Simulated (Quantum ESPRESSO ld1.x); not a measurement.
Charge is removed step by step from the 4p3/2 level of Ac2+, starting from [Ar] 3d10 4s2 4p(1/2: 2, 3/2: 4) 4d10 4f14 5s2 5p6 5d10 6s2 6p6 7s1. All-electron calculation, Dirac Kohn-Sham, PW91, spin-unpolarised, spherical densities, point nucleus. Program: ld1.x of Quantum ESPRESSO 7.5.

\begin{tabular}{lrrr}
removed (e) & E - E(0) (eV) & eigenvalue (eV) & E minus straight line (eV) \\ \hline
0 & 0.000 & -897.72 & 0.000 \\
0.2 & 180.29 & -905.19 & -3.024 \\
0.4 & 362.08 & -912.72 & -4.547 \\
0.6 & 545.38 & -920.30 & -4.559 \\
0.8 & 730.20 & -927.95 & -3.047 \\
1 & 916.56 & -935.65 & 0.000 \\
\end{tabular}

Removing the whole electron costs 916.56 eV by Delta-SCF, against 897.72 eV from minus the eigenvalue at the starting occupation. Integrating minus the eigenvalue over the occupation (Janak's theorem) gives 916.57 eV. The mean slope of the eigenvalue, de/dn, is 37.9 eV per electron.

Timing: 6 timed runs behind this took 0.88 to 0.96 s of wall time each (median 0.94 s), on one thread (processor not recorded).
